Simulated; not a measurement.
Species: Po76+. Configuration: [He] 2s2 2p4 (the NIST ground configuration). Method: non-relativistic Kohn-Sham, LDA (Slater exchange, Perdew-Wang correlation), spin-unpolarised, spherical densities, point nucleus; relativity is left out, which matters for an element this heavy; computed with a radial shooting solver on a logarithmic mesh with Libxc functionals.

Radial electron density D(r) = 4 pi r^2 rho(r):

| r (bohr) | D(r) (e/bohr) |
|---|---|
| 0.001063 | 4.941 |
| 0.00117 | 5.880 |
| 0.001287 | 6.985 |
| 0.001417 | 8.281 |
| 0.00156 | 9.796 |
| 0.001717 | 11.56 |
| 0.00189 | 13.61 |
| 0.002081 | 15.97 |
| 0.00229 | 18.68 |
| 0.002521 | 21.77 |
| 0.002753 | 24.96 |
| 0.00303 | 28.87 |
| 0.003336 | 33.23 |
| 0.003672 | 38.06 |
| 0.004042 | 43.33 |
| 0.004449 | 49.04 |
| 0.004897 | 55.11 |
| 0.00539 | 61.48 |
| 0.005934 | 68.01 |
| 0.006531 | 74.56 |
| 0.00719 | 80.94 |
| 0.007914 | 86.92 |
| 0.008711 | 92.25 |
| 0.009589 | 96.67 |
| 0.01056 | 99.92 |
| 0.01162 | 101.8 |
| 0.01279 | 102.1 |
| 0.01408 | 100.8 |
| 0.0155 | 98.06 |
| 0.01706 | 93.99 |
| 0.01878 | 89.02 |
| 0.02067 | 83.71 |
| 0.02275 | 78.69 |
| 0.02504 | 74.65 |
| 0.02757 | 72.18 |
| 0.03035 | 71.69 |
| 0.0334 | 73.29 |
| 0.03677 | 76.72 |
| 0.04047 | 81.30 |
| 0.04455 | 86.03 |
| 0.04904 | 89.69 |
| 0.05398 | 91.10 |
| 0.05895 | 89.62 |
| 0.06489 | 84.54 |
| 0.07142 | 75.98 |
| 0.07862 | 64.68 |
| 0.08654 | 51.87 |
| 0.09526 | 38.94 |
| 0.1049 | 27.20 |
| 0.1154 | 17.56 |
| 0.1271 | 10.40 |
| 0.1399 | 5.604 |
| 0.154 | 2.722 |
| 0.1695 | 1.180 |
| 0.1865 | 0.4514 |
| 0.2053 | 0.1506 |
| 0.226 | 0.04322 |
| 0.2488 | 0.01051 |

D(r) has 2 maxima, at r = 0.0124, 0.0540 bohr, and minima at 0.0296 bohr, inside which lie 2.23 electrons.

Time and hardware: the run behind this took 0.03 s of wall time on one thread (processor not recorded).
